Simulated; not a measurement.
# Ligand exchange: C3H9B + Cd(CH3)(SH) → C2H7BS + Cd(CH3)2

Gas-phase species: C3H9B `CBCC`, singlet; Cd(CH3)(SH), singlet; C2H7BS `CCBS`, singlet; Cd(CH3)2 (dimethylcadmium), singlet. The partners trade CH3 for SH: B–CH3 and Cd–SH bonds give way to B–SH and Cd–CH3.

Shapes, held fixed at every level: PBE0-D4/def2-TZVP. Flexible molecules stand in one conformer, not always the lowest. Programs: an electronic-structure code. Electronic energies: no zero-point or thermal term.

**Question.** Estimate ΔE of this reaction.

**Answer.** The highest level, CCSD(T)/def2-TZVPP, gives ΔE = +21.1 kJ/mol; the levels span +21.1 to +54.6. The column of differences is taken from that level and isn't an error. No measured value is set beside it here. For atoms past krypton def2 sets carry core potentials with scalar relativity. Outer-core shells of Cd are correlated, in sets that cover them unevenly.

```json
{"level": "HF/def2-TZVPP", "kind": "Hartree–Fock", "ΔE (kJ/mol)": "+54.6", "less CCSD(T)/def2-TZVPP": "+33.5"}
{"level": "PBE-D4/def2-TZVPP", "kind": "GGA", "ΔE (kJ/mol)": "+21.5", "less CCSD(T)/def2-TZVPP": "+0.4"}
{"level": "B3LYP-D4/def2-TZVPP", "kind": "global hybrid", "ΔE (kJ/mol)": "+29.8", "less CCSD(T)/def2-TZVPP": "+8.7"}
{"level": "BHLYP-D4/def2-TZVPP", "kind": "global hybrid", "ΔE (kJ/mol)": "+39.5", "less CCSD(T)/def2-TZVPP": "+18.4"}
{"level": "r2SCAN0-D4/def2-TZVPP", "kind": "global hybrid", "ΔE (kJ/mol)": "+33.7", "less CCSD(T)/def2-TZVPP": "+12.6"}
{"level": "wB97M-V/def2-TZVPP", "kind": "range-separated hybrid", "ΔE (kJ/mol)": "+31.6", "less CCSD(T)/def2-TZVPP": "+10.5"}
{"level": "CCSD/def2-SVP", "kind": "coupled cluster or CI", "ΔE (kJ/mol)": "+23.5", "less CCSD(T)/def2-TZVPP": "+2.4"}
{"level": "CCSD(T)/def2-TZVPP", "kind": "coupled cluster or CI", "ΔE (kJ/mol)": "+21.1", "less CCSD(T)/def2-TZVPP": "0.0"}
```

Time and hardware: 30 timed runs behind this (inputs of 7 to 13 atoms) needed 1.3 s to 5.4 min of wall time each (median 5.2 s), on 2 to 4 threads (processor not recorded), plus one NVIDIA H100 GPU for one of the runs. Of these: PBE-D4/def2-TZVPP single point (4 runs, 7 to 13 atoms), 1.3 to 3.7 s each on 2 to 4 threads; PBE0-D4/def2-TZVP vibrational analysis (2 runs, 11 to 13 atoms), 2.7 to 4.3 min each on 2 threads. Each time covers all that its run computed. Some GPUs were shared with other jobs. The program was a development build.
